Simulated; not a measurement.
Reactions of ClFH4SiSn (`[F][SnH]([SiH3])[Cl]`).

Isolated molecules relaxed with PBE0-D4/def2-TZVP; ΔE leaves out vibrations. CCSD(T)/CBS is the MP2 limit (def2-TZVPP, def2-QZVPP) plus CCSD(T) − MP2 in def2-TZVPP, frozen cores. This one scheme is used for every species. Functionals use def2-TZVPP. B3LYP here is the variant with VWN-RPA as its local correlation; programs differ in this. def2 core potentials past Kr. For Ga, Ge, Sn outer-core shells are correlated without core-valence functions, which leaves a few kJ/mol of doubt a bond. Scalar relativity is left out up to krypton. Each species was taken in one conformer, which may not be the lowest. Close contacts that the SMILES don't draw, and that count in the energies: Ga···O 2.21 Å in `OC[CH2][GaH2]`.

| reaction | CCSD(T)/CBS(def2) (kJ/mol) |
| --- | --- |
| `[F][SnH]([SiH3])[Cl]` + `OB[SiH3]` → `[SiH3][SnH2][Cl]` + `OB(F)[SiH3]` | -87 |
| `[F][SnH]([SiH3])[Cl]` + `OCBF` → `[F][SnH]([F])[SiH3]` + `OCBCl` | ? |
| `[F][SnH]([SiH3])[Cl]` + `N=C(N)[SiH3]` → `[NH2][SnH]([F])[Cl]` + `N=C([SiH3])[SiH3]` | ? |
| `[F][SnH]([SiH3])[Cl]` + `OC[CH2][GaH2]` → `[SiH3][CH2][GaH2]` + `O[CH2][SnH]([F])[Cl]` | 36 |
| `[F][SnH]([SiH3])[Cl]` + `C[S][AlH2]` → `C[S][SnH]([F])[Cl]` + `[AlH2][SiH3]` | 78 |
| `[F][SnH]([SiH3])[Cl]` + `CC[N](C)[Ge]([Cl])([Cl])[Cl]` → `CC[N](C)[SnH]([F])[Cl]` + `[SiH3][Ge]([Cl])([Cl])[Cl]` | 18 |
| `[F][SnH]([SiH3])[Cl]` + `CSC=N` → `N=C[SiH3]` + `C[S][SnH]([F])[Cl]` | -19 |
| `[F][SnH]([SiH3])[Cl]` + CH₃SH → `C[S][SnH]([F])[Cl]` + SiH₄ | -36 |
| `[F][SnH]([SiH3])[Cl]` + `CS[SiH](N)Cl` → `N[SiH]([SiH3])Cl` + `C[S][SnH]([F])[Cl]` | ? |

Fill in the missing values. (An estimate is asked.)

Computed: `[F][SnH]([SiH3])[Cl]` + `OCBF` → `[F][SnH]([F])[SiH3]` + `OCBCl`: +77.7 kJ/mol; `[F][SnH]([SiH3])[Cl]` + `N=C(N)[SiH3]` → `[NH2][SnH]([F])[Cl]` + `N=C([SiH3])[SiH3]`: +27.5 kJ/mol; `[F][SnH]([SiH3])[Cl]` + `CS[SiH](N)Cl` → `N[SiH]([SiH3])Cl` + `C[S][SnH]([F])[Cl]`: +34.4 kJ/mol.

Largest T1 diagnostic: 0.014, for `OB[SiH3]`.

Wall times of runs on species here (5 to 16 atoms): PBE0-D4/def2-TZVPP single point (25 runs), 0.35 to 6.5 s each on 2 to 4 threads, plus one NVIDIA H100 GPU for 2 of the runs; PBE0-D4/def2-TZVP vibrational analysis (23 runs), 7.5 s to 4.4 min each on 2 to 4 threads, plus one NVIDIA H100 GPU for 2 of the runs. They ran on various AMD EPYC, Arm Neoverse and Intel Xeon processors (where recorded). Some hosts and some GPUs were shared, so the times are rough. The program was a development build.
